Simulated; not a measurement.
Geometry (Å), basis def2-TZVPD:
```xyz
2

K      0.00000     0.00000    -2.44005
I      0.00000     0.00000     0.87474
```

Output of a run of the program:

```
WARN dft: RAYON_NUM_THREADS=1 ignored (pool sized by the plan → 1); use --threads N
Functional definition: wB97X
integrals: 0.05 GiB planned
793 factors; their error is unknown
integrals: 0.09 GiB planned
231 factors; integrals over basis functions are off by at most 3.9e-5 eV
mean field: 0.63 GiB planned
mean field evaluation 1: about -24429.2580 eV, gradient 1.0e1 eV
mean field evaluation 2: about -24429.6370 eV, gradient 7.5e0 eV
mean field evaluation 4: about -24429.8691 eV, gradient 5.1e-1 eV
mean field evaluation 8: about -24429.9060 eV, gradient 6.2e-2 eV
mean field evaluation 16: about -24430.1062 eV, gradient 1.5e-3 eV
mean field evaluation 32: about -24429.9700 eV, gradient 1.5e0 eV
mean field -24430.10623053 eV, -897.7898446511 hartree, gradient 1.7e-5 eV, S^2 0.750334; 3 other end points of the search recorded, 0 dependent functions left out
reference -24430.10621910 eV, -897.7898442311 hartree; 23, 22 occupied and 72, 73 virtual orbitals, 793 factors
Total energy: -24430.10621910 eV, -897.7898442311 hartree
```

**Question.** Write an input that produces this run.

**Answer.** Several could match; the one computed here: 
Input:
```yaml
crystal:
  periodic: [false, false, false]
  atoms:
    - {symbol: K, position_ang: [-0.00000000, -0.00000000, -2.44005390]}
    - {symbol: I, position_ang: [0.00000000, 0.00000000, 0.87473631]}
basis:
  gaussian:
    orbitals: def2-TZVPD
hamiltonian:
  xc: {name: wB97X}
total_charge: -1
magnetization: {spin_polarized: true, initial_magnetization: 1}
```
